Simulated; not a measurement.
Reaction R1 → P1 + P2, each structure at its B3LYP-D3(BJ)/def2-TZVP stationary point, reached from a drawn start (curvature not checked).
R1, F3Sc (SMILES [F][Sc]([F])[F]) (charge 0, multiplicity 1):
```xyz
4

Sc     0.000     0.000     0.000
F      1.848    -0.010    -0.009
F     -0.916     1.606    -0.002
F     -0.932    -1.596     0.011
```
P1, F2Sc (SMILES [F][Sc][F]) (charge 0, multiplicity 2):
```xyz
3

Sc     0.0035     0.0048    -0.6105
F      1.5900    -0.0060     0.3144
F     -1.5935     0.0012     0.2961
```
P2: F atom, charge 0, multiplicity 2.

P less R. No zero-point or thermal terms; singlets are restricted closed shells; open shells are unrestricted; no spin–orbit coupling. The spin states of the d-block species are the ones drawn and need not be the lowest.

Cores are frozen in the correlated methods.

Programs: an electronic-structure code. All values are computed, each at the level named.

```
level               reaction energy (kJ/mol)
------------------  ------------------------
HF/def2-SVP                            496.8
HF/def2-QZVPP                          495.0
PBE/def2-TZVPP                         672.2
BLYP/def2-TZVPP                        660.6
B97M-V/def2-TZVPP                      654.8
PBE0/def2-TZVPP                        645.9
BHLYP/def2-TZVPP                       617.9
wB97X-V/def2-TZVPP                         …
CCSD(T)/def2-SVP                           …
```

**Question.** Some entries are withheld; supply them.

**Answer.** 
- wB97X-V/def2-TZVPP, reaction energy (kJ/mol): 666.9
- CCSD(T)/def2-SVP, reaction energy (kJ/mol): 642.8
